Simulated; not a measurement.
Start from `FC1O[SiH2]1` and change one atom or group to get `F[C@H]1O[Si@H]1[SiH3]`.

PBE0-D4/def2-TZVP geometries, multiplicity 1.

| property | `FC1O[SiH2]1` |
| --- | --- |
| LUMO energy (B3LYP/def2-TZVPP) / eV | -1.15 |
| HOMO–LUMO gap (B3LYP/def2-TZVPP) / eV | 6.30 |
| HOMO energy (PBE0/def2-TZVPP) / eV | -7.65 |
| LUMO energy (ωB97M-V/def2-TZVPP) / eV | 0.87 |
| HOMO energy (ωB97M-V/def2-TZVPP) / eV | -9.90 |
| HOMO–LUMO gap (ωB97M-V/def2-TZVPP) / eV | 10.77 |

(1) Give the same properties after the change, and the shifts. (An estimate is asked.)

Answers

(1) The calculation gave: 
| property | `F[C@H]1O[Si@H]1[SiH3]` | shift |
| --- | --- | --- |
| LUMO energy (B3LYP/def2-TZVPP) / eV | -1.44 | -0.29 |
| HOMO–LUMO gap (B3LYP/def2-TZVPP) / eV | 5.82 | -0.48 |
| HOMO energy (PBE0/def2-TZVPP) / eV | -7.47 | 0.18 |
| LUMO energy (ωB97M-V/def2-TZVPP) / eV | 0.56 | -0.31 |
| HOMO energy (ωB97M-V/def2-TZVPP) / eV | -9.67 | 0.23 |
| HOMO–LUMO gap (ωB97M-V/def2-TZVPP) / eV | 10.23 | -0.54 |

With PBE0 the HOMO rises by 0.18 eV and the LUMO falls by 0.35 eV, so the gap narrows by about 0.53 eV. PBE moves the HOMO by 0.13 eV and ωB97M-V by 0.23 eV.

B3LYP here is the variant with VWN-RPA as its local correlation; programs differ in this.

Positive LUMOs are unbound, so they and the gaps depend on the basis.

Wall-clock times of runs on species here (7 to 10 atoms): PBE0-D4/def2-TZVPP single point (2 runs), 2.2 to 2.9 s each on 2 to 4 threads; PBE0-D4/def2-TZVP vibrational analysis, 78 s on 2 threads. They ran on Arm Neoverse V1 or Arm Neoverse V2. The hosts were shared, so the times are rough. The program was a development build.
